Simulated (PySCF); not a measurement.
Isomers of C5H13FSi, mass 120.077 u with the commonest isotopes. Theory: PBE0/pcSseg-1 in PySCF (dipole) on a GFN2-xTB geometry, gas phase. One conformer each, none proved a minimum here; rigid rotors.

**Question.** Order these by rotational constant B, largest first.
A. `[CH3:1][CH:2]([CH3:3])[C@H:4]([F:5])[CH2:6][SiH3:7]` with C1–C2–C4–F5 179°, C2–C4–C6–Si7 57°
B. `[CH3:1][CH2:2][C:3]([CH3:4])([CH3:5])[SiH2:6][F:7]` with C1–C2–C3–C4 178°, C2–C3–Si6–F7 45°
C. `[CH3:1][CH2:2][CH2:3][Si@H:4]([F:5])[CH2:6][CH3:7]` with C1–C2–C3–Si4 178°, C2–C3–Si4–F5 -59°, C3–Si4–C6–C7 -68°
D. `[CH3:1][SiH2:2][CH2:3][CH2:4][C@H:5]([CH3:6])[F:7]` with C1–Si2–C3–C4 178°, Si2–C3–C4–C5 -179°, C3–C4–C5–C6 -177°
E. `[CH3:1][C@H:2]([F:3])[CH2:4][CH2:5][CH2:6][SiH3:7]` with C1–C2–C4–C5 -177°, C2–C4–C5–C6 180°, C4–C5–C6–Si7 179°

**Answer.** B (1747 MHz), A (1383 MHz), C (1050 MHz), D (750.3 MHz), E (683.4 MHz).

**Question.** Order these by dipole moment, smallest first.
A. `[CH3:1][SiH2:2][CH2:3][CH2:4][C@H:5]([CH3:6])[F:7]` with C1–Si2–C3–C4 178°, Si2–C3–C4–C5 -179°, C3–C4–C5–C6 -177°
B. `[CH3:1][C@H:2]([F:3])[CH2:4][CH2:5][CH2:6][SiH3:7]` with C1–C2–C4–C5 -177°, C2–C4–C5–C6 180°, C4–C5–C6–Si7 179°
C. `[CH3:1][CH2:2][C:3]([CH3:4])([CH3:5])[SiH2:6][F:7]` with C1–C2–C3–C4 178°, C2–C3–Si6–F7 45°

**Answer.** A (1.47 D), C (1.87 D), B (1.99 D).

**Question.** Order these by out-of-plane moment Σ m c² = (Ia + Ib − Ic)/2, largest first.
A. `[CH3:1][CH:2]([CH3:3])[C@H:4]([F:5])[CH2:6][SiH3:7]` with C1–C2–C4–F5 179°, C2–C4–C6–Si7 57°
B. `[CH3:1][C@H:2]([F:3])[CH2:4][CH2:5][CH2:6][SiH3:7]` with C1–C2–C4–C5 -177°, C2–C4–C5–C6 180°, C4–C5–C6–Si7 179°
C. `[CH3:1][SiH2:2][CH2:3][CH2:4][C@H:5]([CH3:6])[F:7]` with C1–Si2–C3–C4 178°, Si2–C3–C4–C5 -179°, C3–C4–C5–C6 -177°
D. `[CH3:1][CH2:2][CH2:3][Si@H:4]([F:5])[CH2:6][CH3:7]` with C1–C2–C3–Si4 178°, C2–C3–Si4–F5 -59°, C3–Si4–C6–C7 -68°
E. `[CH3:1][CH:2]([CH3:3])[SiH2:4][C@@H:5]([CH3:6])[F:7]` with C1–C2–Si4–C5 -64°, C2–Si4–C5–C6 176°
F. `[CH3:1][CH2:2][C:3]([CH3:4])([CH3:5])[SiH2:6][F:7]` with C1–C2–C3–C4 178°, C2–C3–Si6–F7 45°

**Answer.** F (73.41 u·Å²), E (54.41 u·Å²), A (47.24 u·Å²), D (20.93 u·Å²), C (18.78 u·Å²), B (16.79 u·Å²).

```csv
SMILES,point group,Ia (u·Å²),Ib (u·Å²),Ic (u·Å²),κ,μa (D),μb (D),μc (D)
CCC(C)(C)[SiH2]F,C1,217.65,289.36,360.18,-0.25,1.60,0.66,0.72
C[C@H](F)CCC[SiH3],C1,81.54,739.50,787.47,-0.99,0.43,1.87,0.53
CCC[Si@H](F)CC,C1,160.26,481.32,599.72,-0.82,0.12,1.92,0.10
C[SiH2]CC[C@H](C)F,C1,90.78,673.53,726.76,-0.98,0.19,1.04,1.02
CC(C)[SiH2][C@@H](C)F,C1,135.63,472.79,499.60,-0.96,0.57,0.40,1.36
CC(C)[C@H](F)C[SiH3],C1,173.71,365.47,444.70,-0.72,0.54,1.42,0.93
```

Timing: 6 timed runs behind this (PBE0/pcSseg-1 NMR shielding; inputs of 20 atoms) needed 42 to 71 s of wall time each (median 60 s), on one thread of Arm Neoverse N1 or Arm Neoverse V1. The hosts were shared, so the times are rough.
